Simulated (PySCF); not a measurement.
**How methods differ on the ionisation energy of Bh⁸⁸⁺**

Bh⁸⁸⁺ [Ar] 3d1 (2D) → Bh⁸⁹⁺ [Ar] (1S), as a difference of total energies. Calculation: PySCF 2.14, in an uncontracted even-tempered set (16 s from 35 bohr⁻², ratio 2.5; 13 p from 45 bohr⁻², ratio 2.5; 7 d from 45 bohr⁻², ratio 2.5; 4 f from 160 bohr⁻², ratio 2.7; 3 g from 240 bohr⁻², ratio 2.7); the spin-free X2C one-electron Hamiltonian (Gaussian nucleus). Correlated levels: outer shells: [Ne] frozen; virtual orbitals above 40 to 60 times the deepest correlated orbital energy dropped. The calculations carry no spin-orbit coupling.

```csv
method,ionisation energy (eV)
UHF,13045.5
LDA,13044.3
PBE,13047.8
PBE0,13047.6
r2SCAN,13048.9
PBEsol,13045.7
BP86,13049.1
MP2 (outer shells),13045.5
SCS-MP2 (outer shells),13045.4
```

A first-order spin-orbit estimate (lowest level to lowest level, LS coupling) adds 251.6 eV.

Breit and QED terms and the two-electron picture change are absent.

First order in ζ underestimates the shift of j = l − 1/2 levels at high Z.

For comparison: 13300 ± 300 eV (theoretical estimate listed by NIST; NIST Atomic Spectra Database, ionization energies).
